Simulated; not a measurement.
Values are calculated unless marked as measured or tabulated.
Species: Ge III. Configuration: [Ne] 3s2 3p4 3d10 4s2 5s2 (not the ground configuration). Code: a radial shooting solver on a logarithmic mesh with Libxc functionals. Model: scalar-relativistic Kohn-Sham, PBE, spin-polarised, spherical densities, finite nucleus; open shells are filled with parallel spins first; Fermi nuclear charge, rms radius 4.0742 fm.

Unscreened Slater integrals over Kohn-Sham orbitals (eV). They are taken over the spin-up orbitals. Empty in this configuration: 4p.

F0(5s,5s): 6.3696
F0(5s,4s): 7.9041
G0(5s,4s): 0.49434
F0(5s,3d): 8.6080
G2(5s,3d): 0.30738
F0(5s,4p): 7.7465
G1(5s,4p): 0.79177
F0(4s,4s): 14.568
F0(4s,3d): 18.402
G2(4s,3d): 1.7773
F0(4s,4p): 13.574
G1(4s,4p): 9.1342
F0(3d,3d): 37.560
F2(3d,3d): 17.980
F4(3d,3d): 11.311
F0(3d,4p): 16.461
F2(3d,4p): 3.8158
G1(3d,4p): 1.3434
G3(3d,4p): 1.2453
F0(4p,4p): 12.779
F2(4p,4p): 6.7633

Cost: the calculation behind this took 0.26 s on one thread (processor not recorded).
